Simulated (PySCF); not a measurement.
**Computed vibrations of Nd(NC)2**

Nd(NC)2 (singlet in the valence; each metal's 4f electrons, 4 of them, lie in its core potential, out of spins and levels). PySCF 2.14.0, RKS PBE0, Nd lcecp-0-SVP with ECP50, N def2-SVP, C def2-SVP; non-relativistic Hamiltonian with scalar-relativistic core potentials where named; density fitting; no spin-orbit coupling. Central differences of gradients.

```xyz
5

Nd    0.0000    0.0000   -0.1394
N     2.2689    0.0000    0.8466
C     2.8785    0.0000   -0.1639
N    -2.2689    0.0000    0.8466
C    -2.8785    0.0000   -0.1639
```

Run from Python with OMP_NUM_THREADS=2. Where DIIS fails, smearing, a level shift and second-order steps follow.
It took 27 s on 2 threads of AMD EPYC 9R45 96-Core Processor (Zen 5) (shared host).

**Question.** What are the harmonic wavenumbers and infrared intensities?

**Answer.** Modes are labelled in C2v; negative numbers are unstable modes, those under 60 cm⁻¹ near the noise; a finer grid moves soft modes by up to 10 cm⁻¹.
```
cm⁻¹  km/mol  symmetry
 -27       –        a2
  20    33.9        b1
  44    40.5        a1
  91     0.0        a1
 105    17.4        b2
 346     6.0        a1
 355   174.7        b2
2158    82.7        b2
2159    41.7        a1
```

**Question.** Is this a minimum?

**Answer.** Probably not: 1 unstable, though so soft as to be near the noise; the lowest moves the atoms so:
```
Nd   0.00  0.00  0.00
N    0.00 -0.52  0.00
C    0.00  0.48  0.00
N    0.00  0.52  0.00
C    0.00 -0.48  0.00
```

An lcecp potential fixes the number of 4f electrons, so in runs with it no electron can move into or out of that shell; real Nd(II) is rare or takes another configuration.
